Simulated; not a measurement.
Reaction (redistribution): `B[C]1([AlH2])CC1` + `O[SiH2]O` → `O[SiH2][AlH2]` + `BC1(O)CC1`

Program: an electronic-structure code. Geometries: PBE0-D4/def2-TZVP. ΔE: electronic, gas phase. CBS: MP2 limit from def2 TZ/QZ plus the TZ coupled-cluster correction, frozen cores. Functionals use def2-TZVPP. Each species was taken in one conformer, which may not be the lowest.

```json
{"level": "PBE0-D4", "ΔE (kcal/mol)": "43.3"}
{"level": "ωB97M-V", "ΔE (kcal/mol)": "49.2"}
{"level": "r2SCAN", "ΔE (kcal/mol)": "46.0"}
{"level": "HF/def2-TZVPP", "ΔE (kcal/mol)": "56.2"}
```

**Question.** What does CCSD(T)/CBS give? (Best estimate.)

**Answer.** The program gave: +50.2 kcal/mol. The listed levels differ from it by -6.9, -1.0, -4.2, 6.0 kcal/mol.

Largest T1 diagnostic among the species: 0.012.

From PBE to PBE0 (25 % exact exchange), in def2-TZVPP and without D4, ΔE moves by +3.3 kcal/mol. In def2-TZVPP, CCSD(T) changes the Hartree–Fock value by −6.9 kcal/mol (the triples alone add −1.2 kcal/mol) and MP2 changes it by −2.9 kcal/mol.

CCSD(T)/CBS has its own doubt, a few kJ/mol and more with outer-core shells, so smaller differences from it don't rank the levels.

Wall times of runs on species here (7 to 13 atoms): PBE0-D4/def2-TZVPP single point (4 runs), 0.9 to 4 s each; CCSD(T)/def2-TZVPP single point (4 runs), 11 s to 2.6 min each. They ran on 2 to 4 threads of Arm Neoverse N1 or Arm Neoverse V1. The hosts were shared, so the times are rough. The program was a development build.
